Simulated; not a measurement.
`CB[S][GeH3]` + `CCO` → `CBOCC` + `[SH][GeH3]`  (ligand exchange at a B–S bond)

Calculated with an electronic-structure code (gas phase, PBE0-D4/def2-TZVP geometries, no zero-point term in ΔE). CCSD(T)/CBS is the MP2 limit (def2-TZVPP, def2-QZVPP) plus CCSD(T) − MP2 in def2-TZVPP, frozen cores. Functionals use def2-TZVPP. For Ge outer-core shells are correlated without core-valence functions, which leaves a few kJ/mol of doubt a bond. Scalar relativity is left out up to krypton. One conformer a species, not always the lowest.

```csv
level,ΔE (kcal/mol),difference from CCSD(T)/CBS
r2SCAN-D4,-13.3,0.3
PBE0-D4,-12.5,1.1
PBE,-12.6,1.0
PBE0,-12.9,0.7
HF/def2-TZVPP,-17.1,-3.5
MP2/def2-TZVPP,-13.0,0.6
SCS-MP2/def2-TZVPP,-14.1,-0.5
HF/def2-QZVPP,-17.5,-3.9
HF/CBS(def2),-17.5,-3.9
CCSD/CBS(def2),-14.2,-0.6
CCSD(T)/CBS,-13.6,0
```

Largest T1 diagnostic among the species: 0.013.

The D4 term adds +0.8 kcal/mol with B3LYP and +0.4 kcal/mol with PBE0; it sums over pairs of atoms, weighted by their polarisabilities, and B3LYP, whose exchange is more repulsive, gets the larger term. In def2-TZVPP, CCSD(T) changes the Hartree–Fock value by +3.1 kcal/mol (the triples alone add +0.6 kcal/mol) and MP2 changes it by +4.1 kcal/mol.

B3LYP here is the variant with VWN-RPA as its local correlation; programs differ in this.

CCSD(T)/CBS has its own doubt, a few kJ/mol and more with outer-core shells, so smaller differences from it don't rank the levels.

Wall times of runs on species here (6 to 14 atoms): PBE0-D4/def2-TZVPP single point (4 runs), 1.6 to 4.7 s each; PBE0-D4/def2-TZVP relaxation (4 runs), 8.5 to 38 s each; MP2/def2-QZVPP single point (4 runs), 7.5 to 46 s each; PBE0-D4/def2-TZVP vibrational analysis (3 runs), 33 s to 5 min each. They ran on 2 to 4 threads of Intel Xeon Platinum 8488C (where recorded). Some hosts were shared, and the program was a development build.
